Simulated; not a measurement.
Method: non-relativistic Kohn-Sham, LDA (Slater exchange, VWN5 correlation), spin-polarised, spherical densities, point nucleus; open shells are filled with parallel spins first (spin-orbit coupling, left out, can overturn this in heavy ions); computed with a radial shooting solver on a logarithmic mesh with Libxc functionals. Response by self-consistent Sternheimer equations with the Hartree and adiabatic LDA kernel. For heavy and open-shell atoms this level of theory can miss by tens of per cent. Estimate the static dipole polarisabilities of Tc ([Kr] 4d5 5s2) and Tc5+ ([Kr] 4d2) and the C6 coefficients of the three pairs.

Answer. alpha = 84.98 and 2.543 bohr^3; C6 = 970.2 (Tc-Tc), 61.20 (Tc-Tc5+), 8.543 (Tc5+-Tc5+) hartree bohr^6.

Of two timed runs behind this, the shorter took 1.8 s of wall time and the longer 2.2 s, on one thread (processor not recorded).
